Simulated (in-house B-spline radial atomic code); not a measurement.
Ra²⁺. Computed with a B-spline radial atomic code. Model: non-relativistic spherical atom: semilocal Troullier-Martins pseudo-atom, one channel per l, against all electrons, high spin, G0W0 and RPA with empty states to l = 8, local potential for every l without a channel, a model core (radius 0 = none) keeps its share of the functional.

The core holds an angular momentum without a channel of its own, so the local potential lets valence electrons into it.

Without relativity these are model numbers for so heavy an element.

What the tables leave out is listed at the end.

The pseudopotential gives back the lowest level of each angular momentum of its own functional in the configuration it was made in; a second state of the same l is only approximately right. Exact exchange, RPA and GW see the smooth pseudo-orbitals and miss the exchange with the core, for which the functional's share stands in. The column with an uncorrelated core keeps all orbitals and exact exchange, and so separates missing core correlation from pseudisation. Only the three outermost levels and the lowest empty one were computed. RPA here is direct RPA, with no exchange kernel, and its energies carry an (l + 1/2)⁻⁴ tail. A hybrid on a potential with a model core restores only its own semilocal share of the core's exchange.

Command:
```bash
python run_psgw.py task.json out
```
Settings (lengths in bohr, energies in hartree):
```
Z                      88
electrons              86
configuration          [Xe] 4f14 5d10 6s2 6p6
generated_in           [Rn] 7s2
functional             lda,vwn
core_shells            12
radius_factor          1.15
core_correction        False
```

Cost of the run: 48 s on 1 thread of Arm Neoverse N1 (shared host).

Given: made with LDA VWN5; model core radius 0 bohr; local radius 1.191 bohr; mean-field start LDA VWN5.

Valence shells of the generating configuration: 5d, 6s, 6p, 7s.

Channel: s 1.946, p 2.195, d 1.014 (radii in bohr).

Computed: largest level miss in the spin-unpolarised generating configuration 0.035 eV; valence RPA correlation energy all-electron orbitals -1.0619 hartree; valence RPA correlation energy pseudo -1.3913 hartree; all-electron RPA polarisability, core included 13.133 bohr³.

```tsv
level	occupied	mean-field all-electron (eV)	mean-field pseudo minus all (eV)	G0W0 all-electron (eV)	G0W0 uncorrelated core minus all (eV)	G0W0 pseudo minus all (eV)	exchange self-energy all-electron (eV)	exchange self-energy pseudo (eV)
6p	1	-28.474	-0.077	-33.333	0.077	-0.959	-21.746	-20.11
6d (empty)	0	-12.848	-0.106	-9.7394	0.05	0.118	-5.7077	-4.0576
```

What is the pseudo-atom RPA polarisability?

13.04 bohr³.

Given: mean-field start PBE0.

Computed: valence RPA correlation energy all-electron orbitals -1.0061 hartree; valence RPA correlation energy pseudo -1.3291 hartree; pseudo-atom RPA polarisability 11.614 bohr³.

| level | occupied | mean-field all-electron (eV) | mean-field pseudo minus all (eV) | G0W0 all-electron (eV) | G0W0 uncorrelated core minus all (eV) | G0W0 pseudo minus all (eV) | exchange self-energy all-electron (eV) | exchange self-energy pseudo (eV) |
| --- | --- | --- | --- | --- | --- | --- | --- | --- |
| 6p | 1 | -29.769 | -0.331 | -33.501 | 0.078 | -0.832 | -21.612 | -20.371 |
| 6d (empty) | 0 | -11.79 | 0.116 | -9.6739 | 0.046 | 0.274 | -5.3714 | -3.7569 |

What is the all-electron RPA polarisability, core included?

12.108 bohr³.

Given: mean-field start Hartree-Fock.

Computed: valence RPA correlation energy all-electron orbitals -0.87549 hartree; valence RPA correlation energy pseudo -1.1743 hartree; pseudo-atom RPA polarisability 8.8868 bohr³.

```tsv
level	occupied	mean-field all-electron (eV)	mean-field pseudo minus all (eV)	G0W0 all-electron (eV)	G0W0 uncorrelated core minus all (eV)	G0W0 pseudo minus all (eV)	exchange self-energy all-electron (eV)	exchange self-energy pseudo (eV)
6p	1	-32.964	-1.19	-33.863	0.079	-0.474	-21.314	-21.028
6s	1	-47.931	-0.877	-46.36	0.123	-0.726	-27.316	-25.901
7s (empty)	0	-8.5239	-0.1	-9.116	0.018	-0.058	-1.1728	-0.95918
```

What is the all-electron RPA polarisability, core included?

10.145 bohr³.

Among the listed levels the largest G0W0 shift of the pseudo-atom is -0.96 eV, for 6p on the LDA VWN5 start, while leaving the core uncorrelated moves that level by +0.08 eV. So pseudisation and the lost core exchange, not the missing core correlation, make the error. Not in the tables (levels of low weight, unsolved or above zero; the highest and the empty levels are kept at any weight): on LDA the G0W0 levels 6s (pseudo minus all -0.61 eV, weights 0.48 and 0.56), 5d (pseudo minus all +3.90 eV, weights 0.83 and 0.66); on PBE0 the G0W0 levels 6s (pseudo minus all -0.90 eV, weights 0.71 and 0.72), 5d (pseudo minus all +4.30 eV, weights 0.70 and 0.87); on Hartree-Fock the G0W0 levels 5d (pseudo minus all +6.35 eV, weights 0.43 and -0.00).
